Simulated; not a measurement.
System: C$_{4}$H$_{5}$FO$_{2}$ (charge 0, singlet). SMILES: C(=C/C(OC)=O)/F
Coordinates optimised at B3LYP-D3(BJ)/def2-TZVP:
```
C
O 1 1.2086
O 1 1.3430 2 123.75
C 3 1.4353 1 115.50 2 0.00
H 4 1.0861 3 105.43 1 180.00
H 4 1.0893 5 110.71 3 -119.49
H 4 1.0893 5 110.71 6 -121.01
C 1 1.4742 2 122.51 3 -180.00
C 8 1.3280 1 129.16 2 180.00
F 9 1.3311 8 124.89 1 0.00
H 8 1.0805 9 116.67 10 -180.00
H 9 1.0831 8 123.24 11 0.00
```
Charge 0, spin multiplicity 1.

Wanted: atomisation energy (electronic, to ground-state atoms), in kJ/mol. Cores are frozen in the correlated levels unless marked. Open shells are spin-unrestricted. Spin-orbit coupling is left out. Non-relativistic. The coupled-cluster limit lacks core correlation, which all-electron functionals hold. Basis-set limits of correlation are two-point, X^-3; Hartree-Fock from the larger set.

```
level           program  atomisation energy (kJ/mol)
--------------  -------  ---------------------------
HF/STO-3G       unnamed                       3877.8
HF/aug-cc-pVDZ  unnamed                       3562.8
```

**Question.** Estimate the value at CCSD(T)/CBS(cc-pVTZ,cc-pVQZ) as computed with an electronic-structure code.

**Answer.** 5180.3 kJ/mol
